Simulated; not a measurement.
Input:

Input:
```yaml
crystal:
  periodic: [false, false, false]
  atoms:
    - {symbol: Si, position_ang: [-0.96272697, 0.01639356, -0.05969868]}
    - {symbol: Cl, position_ang: [0.98761079, -0.01681728, 0.06124173]}
    - {symbol: H, position_ang: [-1.63462977, 1.31893689, -0.08644145]}
    - {symbol: H, position_ang: [-1.67657612, -1.26255284, -0.11888637]}
basis:
  gaussian:
    orbitals: def2-TZVPD
hamiltonian:
  xc: {name: HSE06}
total_charge: 1
output: {forces: true}
```

Question: What final total energy does it print?

Answer: -750.32620 Eh (HSE06/def2-TZVPD). The basis has 107 functions.
